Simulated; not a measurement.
Reactions of `C#C[Si](Cl)(Cl)Cl`.

Calculated with an electronic-structure code (gas phase, PBE0-D4/def2-TZVP geometries, no zero-point term in ΔE). CCSD(T)/CBS adds triple-zeta CCSD(T) − MP2 to the extrapolated MP2 energy (def2 sets, frozen cores). This one scheme is used for every species. DFT in def2-TZVPP. Elements past krypton have def2 core potentials. For As, Br, I outer-core shells are correlated without core-valence functions, which leaves a few kJ/mol of doubt a bond. Scalar relativity is left out up to krypton. Each species was taken in one conformer, which may not be the lowest.

```
                                                                  reaction  MP2/CBS(def2) (kJ/mol)  r2SCAN-D4 (kJ/mol)  B2PLYP (kJ/mol)  ωB97X-V (kJ/mol)
                      `C#C[Si](Cl)(Cl)Cl` + HI → `Cl[Si](Cl)(Cl)I` + `C#C`                     -49                 -36              -32               -37
`C#C[Si](Cl)(Cl)Cl` + `N[AsH][SiH3]` → `C#CN[AsH][SiH3]` + `Cl[SiH](Cl)Cl`                      95                  79               81                78
                     `C#C[Si](Cl)(Cl)Cl` + H₂O → `O[Si](Cl)(Cl)Cl` + `C#C`                     -64                 -72              -73               -75
                    `C#C[Si](Cl)(Cl)Cl` + HBr → `Cl[Si](Cl)(Cl)Br` + `C#C`                     -53                 -47              -44               -49
                      `C#C[Si](Cl)(Cl)Cl` + NH₃ → `C#CN` + `Cl[SiH](Cl)Cl`                     105                  85               87                82
           `C#C[Si](Cl)(Cl)Cl` + `FB(F)F` → `FB(F)[Si](Cl)(Cl)Cl` + `C#CF`                     362                 331              339               321
                     `C#C[Si](Cl)(Cl)Cl` + H₂S → `S[Si](Cl)(Cl)Cl` + `C#C`                     -23                 -22              -18               -23
```

Q: Give the CCSD(T)/CBS values in the same order. (Best estimate.)

A: the program gave: -41, 91, -68, -50, 99, 345, -21 kJ/mol.

Largest T1 diagnostic: 0.013, for `C#CF`.

Wall-clock times of runs on species here (2 to 11 atoms): PBE0-D4/def2-TZVPP single point (18 runs), 0.2 to 8 s each; r2SCAN-D4/def2-TZVPP single point (18 runs), 0.45 to 11 s each; wB97X-V/def2-TZVPP single point (18 runs), 0.45 to 17 s each; PBE0-D4/def2-TZVP relaxation (18 runs), 0.6 to 59 s each; CCSD(T)/def2-TZVPP single point (18 runs), 0.3 s to 8.3 min each; PBE0-D4/def2-TZVP vibrational analysis (18 runs), 0.8 s to 5.2 min each. They ran on 2 to 4 threads of various AMD EPYC, Arm Neoverse and Intel Xeon processors (where recorded). Some hosts were shared with other jobs. The program was a development build.
